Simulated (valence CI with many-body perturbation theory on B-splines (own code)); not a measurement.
Results of a calculation; reference values are marked as such.
Fr VII: what each term of the Hamiltonian does

Level of theory: relativistic CI+MBPT: three valence electrons over a frozen Dirac-Fock core [Xe] 4f14 5d10, radial functions for each j: 11 s, 11 p, 9 d, 7 f, 5 g, 2 h, 1 i, with the one-electron correlation potential Σ1, the two-electron term Σ2, the three-electron term Σ3, Breit, model QED; selected CI, second order for the rest, scaled by the run's own slope (own B-spline code, finite nucleus).

Against measured spectra of neutral and singly charged lanthanides and actinides this method errs by a few hundred cm⁻¹ within a configuration and by up to about 5,000 between configurations. No measured levels were compared; by estimate levels hold to about 250 cm⁻¹ or 0.2 % of their energy and the worst to 1 %, as in measured heavy ions of charge 2 to 7; those with d or f electrons hold less well. Core correlation moves these levels by up to 15000 cm⁻¹, and in measured spectra 5 to 20 % of such shifts remained as error; rates that hang on mixing are uncertain with them. The list stops below the first excitations out of the core.

Each rung adds one term. CI alone is the Dirac-Coulomb CI over the frozen core; QED comes last and gives the full result, which names the levels. Energies are above (6s^2 6p1/2) J=1/2 on the same rung, in cm⁻¹.

Levels are named by their leading jj configuration (3d3/2^4 stands for four electrons in 3d with j = 3/2), which in mixed levels can hold well under half, so a name can repeat and another be missing. Letters in brackets count levels of one name in rising energy.

| Level | CI alone | + Σ1 | + Σ2 | + Σ3 | + Breit | Full |
| --- | --- | --- | --- | --- | --- | --- |
| (6s^2 6p3/2) J=3/2 | 51990 | 54310 | 54840 | 54861 | 54280 | 54315 |
| (6s 6p1/2^2) J=1/2 | 111492 | 113876 | 117699 | 117560 | 117866 | 117121 |
| (6s 6p1/2 6p3/2) J=3/2 [a] | 146854 | 151109 | 156854 | 156842 | 156626 | 155912 |
| (6s 6p1/2 6p3/2) J=5/2 | 159093 | 163683 | 167973 | 167983 | 167722 | 167023 |
| (6s 6p1/2 6p3/2) J=3/2 [b] | 176352 | 181477 | 182898 | 182869 | 182580 | 181917 |
| (6s 6p1/2 6p3/2) J=1/2 | 190245 | 194931 | 190419 | 190275 | 190086 | 189390 |
| (5f5/2 6s^2) J=5/2 | 204827 | 208303 | 202391 | 202295 | 201029 | 200893 |
| (5f7/2 6s^2) J=7/2 | 206202 | 210326 | 204533 | 204435 | 203076 | 202954 |
| (6s 6p3/2^2) J=5/2 | 204616 | 211692 | 216273 | 216317 | 215487 | 214959 |
| (6s^2 6d3/2) J=3/2 | 220936 | 229072 | 225553 | 225516 | 224756 | 224623 |
| (6s^2 6d5/2) J=5/2 | 234137 | 242617 | 238805 | 238825 | 237965 | 237765 |
| (6s 6p3/2^2) J=1/2 | 241151 | 248268 | 247328 | 247151 | 246365 | 245740 |
| (6s 6p3/2^2) J=3/2 | 247822 | 255022 | 249745 | 249596 | 248798 | 248180 |
| (6s^2 7s) J=1/2 | 257128 | 267722 | 265123 | 264981 | 264251 | 264471 |
| (5f5/2 6s 6p1/2) J=5/2 [a] | 300731 | 306117 | 304788 | 304498 | 303581 | 302716 |
| (6p1/2^2 6p3/2) J=3/2 | 297239 | 305064 | 305903 | 305851 | 305892 | 304523 |
| (5f7/2 6s 6p1/2) J=7/2 [a] | 304507 | 310420 | 309108 | 308877 | 307880 | 307025 |
| (6s^2 7p1/2) J=1/2 | 303465 | 314494 | 311942 | 311803 | 311204 | 311227 |
| (5f5/2 6s 6p1/2) J=7/2 | 310220 | 316066 | 313771 | 313561 | 312575 | 311715 |
| (5f7/2 6s 6p1/2) J=5/2 | 312497 | 318588 | 316176 | 316118 | 315103 | 314249 |
| (5f7/2 6s 6p1/2) J=9/2 | 312402 | 318737 | 317033 | 316894 | 315822 | 314974 |
| (5f5/2 6s 6p1/2) J=3/2 | 313317 | 319098 | 317079 | 317058 | 316073 | 315216 |
| (5f5/2 6s 6p1/2) J=5/2 [b] | 321791 | 327923 | 326599 | 326242 | 325233 | 324366 |
| (5f7/2 6s 6p1/2) J=7/2 [b] | 322284 | 328658 | 327171 | 326535 | 325504 | 324642 |
| (6s 6p1/2 6d3/2) J=3/2 | 312145 | 322552 | 327137 | 327231 | 326790 | 325951 |
| (6s^2 7p3/2) J=3/2 | 321563 | 332894 | 330686 | 330548 | 329768 | 329789 |
| (6s 6p1/2 6d3/2) J=5/2 | 317501 | 328140 | 332806 | 332922 | 332430 | 331578 |

(1) How does the ionisation energy move along the ladder, and which term matters most?

## Answers

(1) CI alone 79.380, + Σ1 81.202, + Σ2 80.812, + Σ3 80.794, + Breit 80.679, + QED 80.684 eV. The largest step is Σ1, 1.821 eV. NIST lists 80 ± 2 eV (theoretical).

Timing: the run behind this took 2.2 min (wall time) on one thread of Intel Xeon at 2.3 GHz. The host was shared with other jobs.
